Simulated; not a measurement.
## Cm(NH2)3 in a box, plane waves

DFT PBE+U, spin-orbit coupling, plane waves, PAW, molecule in a box. The geometry was relaxed with Gaussian bases (PBE0; Cm Stuttgart RSC 1997 with ECP60, N def2-SVP, H def2-SVP) as a octet.

```yaml
crystal:
  lattice:
    - [13.3, 0.0, 0.0]
    - [0.0, 13.96, 0.0]
    - [0.0, 0.0, 10.62]
  atoms:
    - { symbol: Cm, position: [0.44610226, 0.50016332, 0.49998399], spin: 7.0, spin_axis: [0.0, 0.0, 1.0] }
    - { symbol: "N", position: [0.61494812, 0.50016261, 0.49998399] }
    - { symbol: H, position: [0.66161429, 0.50016261, 0.57623823] }
    - { symbol: H, position: [0.66161429, 0.50016261, 0.42372881] }
    - { symbol: "N", position: [0.36168045, 0.63947493, 0.49998399] }
    - { symbol: H, position: [0.33834812, 0.67797851, 0.57623823] }
    - { symbol: H, position: [0.33834812, 0.67797851, 0.42372881] }
    - { symbol: "N", position: [0.36167895, 0.36085244, 0.49998399] }
    - { symbol: H, position: [0.33834586, 0.32234957, 0.57623823] }
    - { symbol: H, position: [0.33834586, 0.32234957, 0.42372881] }
basis:
  ecutwfc: 420
  ecutrho_ratio: 4
kpoints:
  mp_grid: { grid: [1, 1, 1] }
hamiltonian:
  xc: pbe
  hubbard: { sites: [{ species: Cm, l: f, u_eff: 4.0 }] }
scf:
  occupations: { method: gaussian, width: 0.01 }
output:
  forces: true
  eigenvalues: true
  populations: true
  hubbard: { sites: [{ species: Cm, l: f }] }
magnetization:
  noncollinear: true
  spin_orbit: true
```

Command:
```sh
dft run input.yaml --threads 4 --pin off --max-ram 8192MiB --backend cpu --events-out ev --progress --plain --runs-dir out
```
It took 4.7 min on 4 threads of Arm Neoverse N1, with other jobs on the host, peak memory 3.4 GiB.

(1) How does the SCF go?

(2) Which levels lie next to the highest filled one (eV, counted from it)?

(3) How is the f shell of Cm1 filled?

(4) What forces are left at this geometry, relaxed with Gaussian bases (eV/Å)?

The open shells may stand above their lowest state.

The highest of the empty levels listed lie near the vacuum level and may be states of the box.

The Gaussian-basis geometry is a saddle point of its own level.

The forces come from the other functional as well as from the basis.

No other spin state of this charge was computed.

Results:

(1) 
```
SCF iter   1: F=—  HF=-17566.746368 eV  |F-HF|=—  |Δ(HF+E_count)|=         —  Δρ=4.07e-2
preconditioner: auto → Resta (q_TF=auto, 1.419 Å⁻¹)  ε∞=1.2  [insulator: Δε(μ)=4.695 eV  Ē_g=10.098 eV  σ=0.010 eV  W_gap=1.00  n_
spin=Noncollinear: Resta preconditioning applied to the charge; magnetization (m_x, m_y, m_z) channels mix plain (no charge-respon
SCF iter   2: F=—  HF=-17552.107390 eV  |F-HF|=—  |Δ(HF+E_count)|=    1.46e1  Δρ=1.30e-2
SCF iter   3: F=—  HF=-17553.428188 eV  |F-HF|=—  |Δ(HF+E_count)|=    1.32e0  Δρ=8.93e-3
...
SCF iter  22: F=-17555.413402 eV  HF=-17555.413402 eV  |F-HF|=1.58e-9  |Δ(HF+E_count)|=   9.95e-8  Δρ=7.71e-7
iter 23 met the thresholds in force, and the SCF goes on: an eigenvalue changes by 0.059 meV, over its tolerance of 0.055 meV (out
SCF iter  23: F=-17555.413402 eV  HF=-17555.413402 eV  |F-HF|=5.22e-9  |Δ(HF+E_count)|=   2.08e-8  Δρ=2.45e-7
Mixer restart at iter 23: flushing history
SCF iter  24: F=-17555.413402 eV  HF=-17555.413402 eV  |F-HF|=1.31e-9  |Δ(HF+E_count)|=   1.13e-8  Δρ=3.22e-7
```

(2) Filled: -2.99, -2.75, -2.72, -2.72, -0.76, -0.72, -0.54, -0.54, -0.45, 0.00. Empty: 1.13, 1.67, 2.87, 3.11, 3.26, 3.30, 3.39, 3.48.

(3) Natural occupations, full = 1; spinor: 0.00, 0.00, 0.00, 0.02, 0.02, 0.03, 0.06, 0.99, 1.00, 1.00, 1.00, 1.00, 1.00, 1.00; in all 7.12 e. Spin moment (0.00, 0.00, 6.55) μB, orbital moment (0.00, 0.00, 0.16) μB.

(4) 
```
Cm   0.01  0.00  0.00
N    0.06  0.00  0.00
H    0.07  0.00  0.03
H    0.07  0.00 -0.03
N   -0.04  0.06  0.00
H   -0.03  0.06  0.03
H   -0.03  0.06 -0.03
N   -0.04 -0.06  0.00
H   -0.03 -0.06  0.03
H   -0.03 -0.06 -0.03
```
